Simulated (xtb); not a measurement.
xtb input (GFN1-xTB):

```bash
xtb mol.xyz --gfn 1 --sp --chrg 0 --uhf 1
```
mol.xyz:
```
9

C     -2.10360464    -0.24540614     0.05048341
C     -0.79346234    -0.97744918     0.15542814
C      0.38579056    -0.42647010     0.06340973
C      1.31852493     0.52042534    -0.08814731
N      2.19219248     1.29263228    -0.21242435
H     -1.95609971     0.81979115    -0.11458196
H     -2.69389330    -0.65516419    -0.77305522
H     -2.68342752    -0.38711613     0.96606080
H     -0.85541792    -2.05253638     0.32150300
```

Output:

```
           -------------------------------------------------
          |                Calculation Setup                |
           -------------------------------------------------

           -------------------------------------------------
          |                 G F N 1 - x T B                 |
           -------------------------------------------------

        Reference                      10.1021/acs.jctc.7b00118
      * Hamiltonian:
        H0-scaling (s, p, d)           1.850000    2.250000    2.000000
        zeta-weighting                 0.000000
      * Dispersion:
        s8                             2.400000
        a1                             0.630000
        a2                             5.000000
        s9                             0.000000
      * Repulsion:
        kExp                           1.500000
        rExp                           1.000000
      * Coulomb:
        alpha                          2.000000
        third order                    atomic
        anisotropic                    false
      * Halogen bond correction:
        rad-scale                      1.300000
        damping                        0.440000

          ...................................................
          :                      SETUP                      :
          :.................................................:
          :  # basis functions                  28          :
          :  # atomic orbitals                  28          :
          :  # shells                           18          :
          :  # electrons                        25          :
          :  # halogen bonds                     0          :
          :  max. iterations                   250          :
          :  Hamiltonian                  GFN1-xTB          :
          :  restarted?                      false          :
          :  GBSA solvation                  false          :
          :  PC potential                    false          :
          :  electronic temp.          300.0000000     K    :
          :  accuracy                    1.0000000          :
          :  -> integral cutoff          0.2500000E+02      :
          :  -> integral neglect         0.1000000E-07      :
          :  -> SCF convergence          0.1000000E-05 Eh   :
          :  -> wf. convergence          0.2000000E-04 e    :
          :  Broyden damping             0.4000000          :
          :  net charge                          0          :
          :  unpaired electrons                  1          :
          ...................................................

 iter      E             dE          RMSdq      gap      omega  full diag
   1    -13.9175591 -0.139176E+02  0.900E+00    2.20       0.0  T
   2    -13.9233429 -0.578376E-02  0.541E+00    2.19       1.0  T
   3    -13.9237284 -0.385564E-03  0.376E-01    2.13       1.0  T
   4    -13.9240646 -0.336218E-03  0.142E-01    2.19       1.0  T
   5    -13.9242673 -0.202625E-03  0.278E-02    2.17       1.2  T
   6    -13.9242706 -0.337901E-05  0.143E-02    2.17       2.3  T
   7    -13.9242722 -0.157920E-05  0.210E-03    2.17      15.9  T
   8    -13.9242722 -0.277294E-07  0.201E-04    2.17     165.9  T
   9    -13.9242722 -0.211879E-09  0.545E-05    2.17     611.3  T
  10    -13.9242722 -0.760814E-11  0.207E-05    2.17    1614.0  T

   *** convergence criteria satisfied after 10 iterations ***

         #    Occupation            Energy/Eh            Energy/eV
      -------------------------------------------------------------
         1        2.0000           -0.7419337             -20.1890
       ...           ...                  ...                  ...
         7        2.0000           -0.5529199             -15.0457
         8        2.0000           -0.5238031             -14.2534
         9        2.0000           -0.5169438             -14.0668
        10        2.0000           -0.5046308             -13.7317
        11        2.0000           -0.4866663             -13.2429
        12        2.0000           -0.4484023             -12.2016
        13        1.0000           -0.3808116             -10.3624 (HOMO)
        14                         -0.3012178              -8.1966 (LUMO)
        15                         -0.1829064              -4.9771
        16                         -0.1497995              -4.0763
        17                         -0.1414519              -3.8491
        18                         -0.1172724              -3.1911
       ...                                ...                  ...
        28                          1.3395225              36.4503
      -------------------------------------------------------------
                  HL-Gap            0.0795938 Eh            2.1659 eV
             Fermi-level           -0.3778108 Eh          -10.2808 eV

 SCC (total)                   0 d,  0 h,  0 min,  0.009 sec
 SCC setup                      ...        0 min,  0.000 sec (  2.016%)
 Dispersion                     ...        0 min,  0.000 sec (  1.206%)
 classical contributions        ...        0 min,  0.000 sec (  0.542%)
 integral evaluation            ...        0 min,  0.002 sec ( 25.325%)
 iterations                     ...        0 min,  0.003 sec ( 33.408%)
 molecular gradient             ...        0 min,  0.003 sec ( 34.427%)
 printout                       ...        0 min,  0.000 sec (  2.828%)

         :::::::::::::::::::::::::::::::::::::::::::::::::::::
         ::                     SUMMARY                     ::
         :::::::::::::::::::::::::::::::::::::::::::::::::::::
         :: total energy             -13.664691682317 Eh    ::
         :: gradient norm              0.015548275282 Eh/a0 ::
         :: HOMO-LUMO gap              2.165858008323 eV    ::
         ::.................................................::
         :: SCC energy               -13.924272248050 Eh    ::
         :: -> electrostatic           0.015352241725 Eh    ::
         :: repulsion energy           0.262186975228 Eh    ::
         :: dispersion energy         -0.002606409495 Eh    ::
         :: halogen bond corr.         0.000000000000 Eh    ::
         :: add. restraining           0.000000000000 Eh    ::
         :: total charge              -0.000000000000 e     ::
         :::::::::::::::::::::::::::::::::::::::::::::::::::::

           -------------------------------------------------
          |                Property Printout                |
           -------------------------------------------------

    * Orbital Energies and Occupations

         #    Occupation            Energy/Eh            Energy/eV
      -------------------------------------------------------------
         1        2.0000           -0.7419337             -20.1890
         2        2.0000           -0.6762418             -18.4015
         3        2.0000           -0.6541165             -17.7994
         4        2.0000           -0.6321974             -17.2030
         5        2.0000           -0.5820548             -15.8385
         6        2.0000           -0.5564629             -15.1421
         7        2.0000           -0.5529199             -15.0457
         8        2.0000           -0.5238031             -14.2534
         9        2.0000           -0.5169438             -14.0668
        10        2.0000           -0.5046308             -13.7317
        11        2.0000           -0.4866663             -13.2429
        12        2.0000           -0.4484023             -12.2016
        13        1.0000           -0.3808116             -10.3624 (HOMO)
        14                         -0.3012178              -8.1966 (LUMO)
        15                         -0.1829064              -4.9771
        16                         -0.1497995              -4.0763
Note: The following floating-point exceptions are signalling: IEEE_DENORMAL
normal termination of xtb
        17                         -0.1414519              -3.8491
        18                         -0.1172724              -3.1911
        19                         -0.0856782              -2.3314
        20                         -0.0795337              -2.1642
        21                          0.1162337               3.1629
        22                          0.1629693               4.4346
        23                          0.2239404               6.0937
        24                          0.2371698               6.4537
       ...                                ...                  ...
        28                          1.3395225              36.4503
      -------------------------------------------------------------
                  HL-Gap            0.0795938 Eh            2.1659 eV
             Fermi-level           -0.3778108 Eh          -10.2808 eV

  Mulliken/CM5 charges         n(s)   n(p)   n(d)
     1C    -0.06905 -0.21487   1.010  3.059  0.000
     2C     0.00714 -0.05103   1.065  2.928  0.000
     3C    -0.04407 -0.04574   1.123  2.921  0.000
     4C     0.20419  0.31698   1.037  2.759  0.000
     5N    -0.29485 -0.41252   1.687  3.608  0.000
     6H     0.04572  0.09841   0.954  0.000  0.000
     7H     0.04868  0.09995   0.951  0.000  0.000
     8H     0.04868  0.09995   0.951  0.000  0.000
     9H     0.05357  0.10887   0.946  0.000  0.000

Wiberg/Mayer (AO) data.
largest (>0.10) Wiberg bond orders for each atom

 ---------------------------------------------------------------------------
     #   Z sym  total        # sym  WBO       # sym  WBO       # sym  WBO
 ---------------------------------------------------------------------------
     1   6 C    3.991 --     6 H    0.986     2 C    0.982     7 H    0.969
                             8 H    0.969
     2   6 C    3.992 --     3 C    1.898     1 C    0.982     9 H    0.938
                             5 N    0.156
     3   6 C    3.658 --     2 C    1.898     4 C    1.440     5 N    0.201
     4   6 C    3.968 --     5 N    2.492     3 C    1.440
     5   7 N    2.895 --     4 C    2.492     3 C    0.201     2 C    0.156
     6   1 H    1.004 --     1 C    0.986
     7   1 H    1.005 --     1 C    0.969
     8   1 H    1.005 --     1 C    0.969
     9   1 H    1.005 --     2 C    0.938
 ---------------------------------------------------------------------------

Topologies differ in total number of bonds
Writing topology from bond orders to xtbtopo.mol

 dipole moment from electron density (au)
     X       Y       Z
  -1.5906  -1.0107   0.1654  total (Debye):    4.808

           -------------------------------------------------
          | TOTAL ENERGY              -13.664691682317 Eh   |
          | GRADIENT NORM               0.015548275282 Eh/α |
          | HOMO-LUMO GAP               2.165858008323 eV   |
           -------------------------------------------------

------------------------------------------------------------------------
------------------------------------------------------------------------
 total:
 SCF:
```
